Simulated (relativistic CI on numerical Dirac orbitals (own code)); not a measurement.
Cubic crystal-field splitting of Pa⁴⁺ by operator equivalents

Problem. Pa⁴⁺ (5f) sits in a cubic field with the Wybourne parameters B⁴₀ = -5820 and B⁶₀ = 2820 cm⁻¹. Find the levels of its ground J multiplet, neglecting the mixing with the other J.

Working.
1. One f electron has the ground level ²F5/2 with g_J = 6/7 and the Stevens factor β = 2/315. Rank 6 cannot act within J = 5/2.
2. Stevens form: B₄ = β B⁴₀/8 = -4.6190 cm⁻¹, in H = B₄(O₄⁰ + 5O₄⁴).
3. The eigenvalues of O₄⁰ + 5O₄⁴ for J = 5/2 are −240 (Γ7 doublet) and +120 (Γ8 quartet): E(Γ7) = 1108.6, E(Γ8) = -554.3 cm⁻¹.
4. Order and energies above the lowest: Γ8 0.0, Γ7 1662.9 cm⁻¹. The Γ8 quartet has no single g value.

Check. Diagonalising spin-orbit coupling (free-ion gap 5501 cm⁻¹, from a Dirac-Coulomb-Breit calculation) and field together in all 14 states gives Γ8 0.0, Γ7 941.7 cm⁻¹. The other multiplet starts at 5394 cm⁻¹; the differences from the hand values come from J mixing and grow with the ratio of the field to that gap. Here they are large, so operator equivalents within one J are not enough.
